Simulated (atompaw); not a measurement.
## Varying the PAW (atompaw) potential for americium (Am)

Base potential:

- Element: Am (Z = 95)
- Generator: atompaw 4.2.0.5
- Type: PAW
- Functional: PBE
- Relativity: non-relativistic
- Frozen core: [Xe] 4f14 5d10
- Valence charge: 17
- Reference configuration: 5f6 6s2 6p6 6d0 7s0 7p0 (charge +3)
- Partial waves: 6s (bound): rc 2.20 bohr; 7s (bound, empty): rc 2.15 bohr; 6p (bound): rc 2.90 bohr; 7p (bound, empty): rc 3.00 bohr; 6d (bound, empty): rc 3.00 bohr; 6d channel at -1.4 Ry: rc 3.00 bohr; 5f (bound): rc 1.00 bohr; 5f channel at -1.3 Ry: rc 1.00 bohr
- Local potential: vpsmatchnc scheme with l = 4 at 0.5 Ry, radius 2.90 bohr
- Core correction: smooth core density matched at 2.65 bohr
- Augmentation charge: besselshape compensation charge, radius 2.30 bohr; PAW radius 3.00 bohr; waves and projectors: custom polynom gramschmidtortho

All-electron outer shells of the reference configuration (PBE, non-relativistic, ld1.x):

```json
{"shell": "5p", "level (eV)": "-238.34", "outermost node (bohr)": "0.41", "outermost maximum (bohr)": "0.70"}
{"shell": "5d", "level (eV)": "-144.19", "outermost node (bohr)": "0.41", "outermost maximum (bohr)": "0.75"}
{"shell": "6s", "level (eV)": "-61.18", "outermost node (bohr)": "0.84", "outermost maximum (bohr)": "1.45"}
{"shell": "6p", "level (eV)": "-46.00", "outermost node (bohr)": "0.88", "outermost maximum (bohr)": "1.58"}
{"shell": "5f", "level (eV)": "-36.34", "outermost node (bohr)": "0.40", "outermost maximum (bohr)": "0.90"}
{"shell": "6d", "level (eV)": "-24.05", "outermost node (bohr)": "0.99", "outermost maximum (bohr)": "2.03"}
{"shell": "7s", "level (eV)": "-19.86", "outermost node (bohr)": "1.86", "outermost maximum (bohr)": "3.31"}
{"shell": "7p", "level (eV)": "-15.88", "outermost node (bohr)": "2.08", "outermost maximum (bohr)": "3.75"}
```

Cutoffs, loose and tight: the cutoffs (Ry, on a coarse ladder) from which the occupation-weighted sum of valence levels, in a spherical-Bessel basis at the reference potential, stays within 10 and 1 mRy of its value at 400 Ry. They see the waves, projectors and local potential, not the compensation charge or the core. A dash means not determined.

A true bound ghost makes a file unfit for plane-wave use even where its test errors are small: the radial tests pick states by their node count and pass the ghost by.

| change | outcome | cutoff, loose | cutoff, tight | bound ghosts |
| --- | --- | --- | --- | --- |
| base | generated | 160 Ry | 260 Ry | s |
| all radii scaled by about 1.11 (s 2.44, p 3.22, d 3.34, f 1.12 bohr); local potential vpsmatchnc scheme with l = 4 at 0.5 Ry, radius 3.22 bohr; augmentation besselshape compensation charge, radius 2.56 bohr; PAW radius 3.34 bohr; waves and projectors: custom polynom gramschmidtortho; core correction smooth core density matched at 2.96 bohr | generated | 140 Ry | 230 Ry | none |
| core [Xe] 4f14 5d10 5f6, valence charge 11; reference 6s2 6p6 6d1 7s1 7p1; waves now 6s (bound): rc 2.40 bohr; 7s (bound): rc 3.00 bohr; 6p (bound): rc 2.45 bohr; 7p (bound): rc 2.80 bohr; 6d (bound): rc 3.00 bohr; 6d channel at 0.15 Ry: rc 3.00 bohr; local potential vpsmatchnc scheme with l = 3 at 0.5 Ry, radius 2.80 bohr; core correction smooth core density matched at 2.10 bohr; augmentation besselshape compensation charge, radius 2.50 bohr; PAW radius 3.00 bohr; waves and projectors: custom polynom gramschmidtortho | generated | 12 Ry | 21 Ry | s, p |
| local potential bessel scheme, radius 2.90 bohr | generated | 160 Ry | 260 Ry | none |
| wave 5f (bound): rc 1.00 bohr becomes 5f (bound): rc 1.74 bohr | failed: atompaw: The overlap operator has at least one negative eigenvalue! | – | – | – |
| wave 6s (bound): rc 2.20 bohr becomes 6s (bound): rc 2.30 bohr | generated | 160 Ry | 260 Ry | s |
| augmentation besselshape compensation charge, radius 2.30 bohr; PAW radius 3.00 bohr; waves and projectors: custom rrkj gramschmidtortho | failed: atompaw: The overlap operator has at least one negative eigenvalue! | – | – | – |

Question: What comes out with this change to the base: functional PBEsol?

Answer: outcome: generated; cutoff, loose: 160 Ry; cutoff, tight: 230 Ry; bound ghosts: s.

Timing: 8 timed runs behind this (2 unconverged or failed) lasted 0.53 to 2.8 s of wall time each (median 1.4 s), on one thread (processor not recorded).
